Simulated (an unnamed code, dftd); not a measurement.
Species: C$_{3}$H$_{5}$F, charge 0, singlet. C3H5F ((Z)-1-fluoroprop-1-ene, SMILES F/C=C\C).
B3LYP-D3(BJ)/def2-TZVP minimum from the unnamed code:
```
C
C 1 1.3207
F 2 1.3535 1 122.32
H 2 1.0811 1 125.85 3 180.00
H 1 1.0838 2 115.76 4 0.00
C 1 1.4947 5 118.41 2 180.00
H 6 1.0885 1 111.49 5 -180.00
H 6 1.0931 7 108.33 1 -122.16
H 6 1.0931 7 108.33 8 -115.67
```

Property: enthalpy of formation at 298 K (by atomisation, with harmonic B3LYP-D3(BJ) thermal terms and the atoms' measured values of the G2/97 table; no spin-orbit terms), in kcal/mol. Radicals and triplets start from unrestricted determinants; spin-orbit coupling is neglected. Cores are frozen in correlated methods. Rows without X2C or -DK are non-relativistic. CBS(X,Y): correlation extrapolated as X^-3, Hartree-Fock from the larger set. A bracket is a step between two methods taken in the basis named. Functionals run without relativity, which enters their misses. 'core' is core correlation in cc-pwCVTZ, 'X2C' scalar relativity in cc-pVTZ-DK, both at CCSD(T). Where a partner has so few electrons that a lower coupled-cluster level is exact, that level stands in.

```
level                                                                            program  enthalpy of formation at 298 K (kcal/mol)  difference against the last row
------------------------------------------------------------------------  --------------  -----------------------------------------  -------------------------------
HF/cc-pVDZ                                                                       unnamed                                      197.1                            239.9
B3LYP/def2-TZVPD                                                                 unnamed                                      -37.1                              5.7
r2SCANh-D4/def2-TZVPD                                                    unnamed + dftd4                                      -37.7                              5.1
wB97X-V/def2-TZVPD                                                               unnamed                                      -40.3                              2.5
wB97M-V/def2-TZVPD                                                               unnamed                                      -42.1                              0.7
MP2/cc-pVQZ                                                                      unnamed                                      -46.5                             -3.7
CCSD/cc-pVDZ                                                                     unnamed                                       31.7                             74.5
CCSDT(Q)/cc-pVDZ                                                                 unnamed                                       22.0                             64.8
CCSD(T)/CBS(cc-pVTZ,cc-pVQZ) + [CCSDT(Q) - CCSD(T)]/cc-pVDZ + core + X2C         unnamed                                      -42.8                              0.0
```
